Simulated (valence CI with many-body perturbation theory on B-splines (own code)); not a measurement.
The numbers below are computed, except where a source is named.
A CI+MBPT run for Rn22+

Level of theory: configuration interaction combined with many-body perturbation theory (CI+MBPT): four valence electrons over a frozen Dirac-Fock core [Kr] 4d10 4f14, radial functions for each j: 6 s, 6 p, 5 d, 3 f, 1 g, with the one-electron correlation potential Σ1 (screened to all orders), the two-electron term Σ2, the three-electron term Σ3, Breit, model QED; selected single and double excitations, second order for the rest, scaled by the run's own slope (own B-spline code, finite nucleus).

Command, and the settings that its task file holds:

```sh
python run_cv.py task.json out
```

```
atom Rn  Z=86  mass_number=222  rms_radius_fm=5.6915
core [Kr] 4d10 4f14
valence 5s2 5p2
avg = 1
basis = S
breit = 1
cap = 10000
capref = 1200
cscale = 1
de = 0.0
dress = 0
ecut = 112.67
eps = 2e-08
extrap = 1
h = 0.27
hh = 1
l2 = 3
lcore = 6
maxit = 60
n2 = 5
natural = 1
nlev = 21
nno = [3, 3, 3, 2, 1]
nroot = 26
nsp = [3, 3, 2, 1, 0]
pt2 = 1
qed = 1
rpa = 1
s1 = 1
s2 = 1
s3 = 1
screen = 1
tol = 2e-05
whole = 1
```

It took 31 s on 1 thread of Intel(R) Xeon(R) 6975P-C (Granite Rapids) (shared host).

Log. The first blocks belong to the next ion, which gives the ionisation energy. Fields: 2J, parity (1 odd), roots, reference size, generating configurations, candidates as configurations/state functions, variational space P, stored matrix elements, Davidson steps; e2 is the range of second-order energies in hartree. The first line gives the box (bohr), its intervals, the orbitals and the steps of their self-consistent field. Window is the range of levels sought, series limit the energy at which the first omitted orbital would enter, core excitation an estimate of the first excitation out of the core, left out the lowest levels not solved, and shifts from estimates the range by which levels moved from their first estimate, all in cm⁻¹.

```
rmax 6.5 intervals 59 orbitals 36 references ['5s2 5p2', '5s 5p3', '5s2 5p 5d', '5p4', '5s 5p2 5d'] scf 4 t 0.7
2J=1 par=1 roots 2 ref 37 generators 5 cand 1120/1674 P 607/891 nnz 0 it 0
2J=1 par=1 roots 2 ref 37 generators 14 cand 1215/1798 P 789/1141 nnz 0 it 0
   second order: generators 21 cand 1584/2391 e2 -0.00001 -0.00000
reference levels 492, estimated 11, window 757677 1/cm; series limit 2660461, core excitation 947096
2J=0 par=0 roots 2 ref 27 generators 6 cand 1815/2910 P 848/1203 nnz 0 it 0
2J=0 par=0 roots 2 ref 27 generators 9 cand 2984/5401 P 1248/1879 nnz 0 it 5
   second order: generators 18 cand 4349/8204 e2 -0.00002 -0.00001
2J=2 par=0 roots 1 ref 45 generators 3 cand 2207/9233 P 642/1979 nnz 0 it 3
2J=2 par=0 roots 1 ref 45 generators 6 cand 2603/11222 P 900/2808 nnz 1.2e+06 it 5
   second order: generators 12 cand 4400/19762 e2 -0.00003 -0.00003
2J=4 par=0 roots 2 ref 63 generators 6 cand 2558/13212 P 963/3221 nnz 1.6e+06 it 4
2J=4 par=0 roots 2 ref 63 generators 12 cand 2910/16391 P 1246/4463 nnz 2.5e+06 it 5
   second order: generators 24 cand 5665/35766 e2 -0.00004 -0.00004
2J=4 par=1 roots 2 ref 71 generators 7 cand 2554/11343 P 1018/3588 nnz 1.7e+06 it 3
2J=4 par=1 roots 2 ref 71 generators 14 cand 3555/20285 P 1664/6110 nnz 4e+06 it 5
   second order: generators 24 cand 5157/31427 e2 -0.00003 -0.00003
2J=2 par=1 roots 1 ref 60 generators 5 cand 1715/6427 P 1117/3112 nnz 1.3e+06 it 4
2J=2 par=1 roots 1 ref 60 generators 11 cand 3264/13944 P 1477/4364 nnz 2.1e+06 it 4
   second order: generators 19 cand 4561/21228 e2 -0.00003 -0.00003
left out: unestimated 1122952, estimated 1044731, shifts from estimates -23 to 10
operators 3.7
```

The Davidson iterations converged. The settings are bad on purpose, so the numbers may not be properties of the ion.

No measured levels were compared; by estimate levels hold to about 250 cm⁻¹ or 0.2 % of their energy and the worst to 1 %, as in measured heavy ions of charge 2 to 7. The list stops below the first excitations out of the core.

```
Valence energy                            : -103.4428 hartree
Ionisation energy                         : 630.39 eV (NIST: 640 ± 30 eV (theoretical))
Reference configurations for the orbitals : 5s2 5p2, 5s 5p3, 5s2 5p 5d, 5p4, 5s 5p2 5d
Radial orbitals                           : 36
Box radius                                : 6.492 bohr
Largest variational space                 : 6110
Lowest levels                             : (5s^2 5p1/2^2) J=0 0, (5s^2 5p1/2 5p3/2) J=1 321750, (5s^2 5p1/2 5p3/2) J=2 340010, (5s^2 5p3/2^2) J=2 676100, (5s^2 5p3/2^2) J=0 715990, (5s 5p1/2^2 5p3/2) J=2 752390 cm⁻¹
```

Levels are named by their leading jj configuration (3d3/2^4 stands for four electrons in 3d with j = 3/2), which in mixed levels can hold well under half, so a name can repeat and another be missing.
